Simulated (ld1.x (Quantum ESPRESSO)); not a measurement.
cerium: what ld1.x (Quantum ESPRESSO) 7.5 does with a changed input

Command:

```bash
ld1.x < Ce.in > Ce.out
```

Input:

```
&input
   title='Ce', zed=58., rel=1, dft='REVPBE', iswitch=3,
   config='[Xe] 4f1 5d2 6s1 6p0',
   nld=4, rlderiv=3.35, eminld=-2.0, emaxld=5.0, deld=0.02
 /
 &inputp
   pseudotype=2, tm=.true., lloc=-1, rcloc=1.30,
   nlcc=.false.,
   file_pseudopw='Ce.UPF', file_wfcaegen='ae.wfc', file_wfcncgen='nc.wfc', file_beta='beta', file_chi='chi'
 /
4
6S  1  0   1.00   0.00  2.95  2.95  0.0
6P  2  1   0.00   0.00  3.10  3.10  0.0
5D  3  2   2.00   0.00  2.45  2.45  0.0
4F  4  0   1.00   0.00  1.65  1.65  0.0
 &test
   configts(1)='4f1 5d2 6s1 6p0'
 /
```

This is an input that runs to its end, with one change: angular momentum of 4F typed wrongly. The unchanged file is no sound one. Note: ghost states, extra bound levels that the all-electron valence spectrum of the same l lacks: s at -185.9 eV, p at -46.4 eV, s at -25.5 eV. A true bound ghost makes a file unfit for plane-wave use.

Problem. How does the run end?

Solution. The program refuses the input: "read_psconfig: ps-label wrong?".

```
Program LD1 v.7.5

 %%%%%%%%%%%%%%%%%%%%%%%%%%%%%%%%%%%%%%%%%%%%%%%%%%%%%%%%%%%%%%%%%%%%%%%%%%%%%%
     Error in routine read_psconfig (4):
     ps-label wrong?
 %%%%%%%%%%%%%%%%%%%%%%%%%%%%%%%%%%%%%%%%%%%%%%%%%%%%%%%%%%%%%%%%%%%%%%%%%%%%%%

     stopping ...
```
